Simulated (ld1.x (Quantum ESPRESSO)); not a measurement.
## LDA (PZ) TM dataset for Es, fully relativistic all-electron reference.

ld1.x (Quantum ESPRESSO) 7.5 input, shortened:

```
&input
   title='Es', zed=99., rel=2, dft='PZ', iswitch=3,
   config='[Rn] 5f10 6d1 7s2 7p0', rel_dist='average'
 /
 &inputp
   pseudotype=2, tm=.true., lloc=1,
   nlcc=.true., new_core_ps=.true.
 /
3
7S  1  0   2.00   0.00  3.10  3.10  0.0
6D  3  2   1.00   0.00  2.25  2.25  0.0
7P  2  1   0.00   0.00  4.20  4.20  0.0
 &test
   configts(1)='6d1 7s2 7p0'
 /
```

Open shells are filled in proportion to 2j + 1 (rel_dist='average').

* Cutoffs needed: 10 Ry and 15 Ry (the cutoffs (Ry, on a coarse ladder) from which the occupation-weighted sum of valence levels, in a spherical-Bessel basis at the reference potential, stays within 10 and 1 mRy of its value at 400 Ry)
* Ghost test: no extra level below or beside the all-electron valence levels (s, d3/2, d5/2, p1/2, p3/2, f tested) (spherical-Bessel basis up to 400 Ry, 20 bohr box)
* Largest excitation error: -2149 meV (all-electron minus pseudo) for 6d1 7s0 7p1, out of 7 test configurations

Time and hardware: the calculation behind this took 3 s of wall time on one thread (processor not recorded).
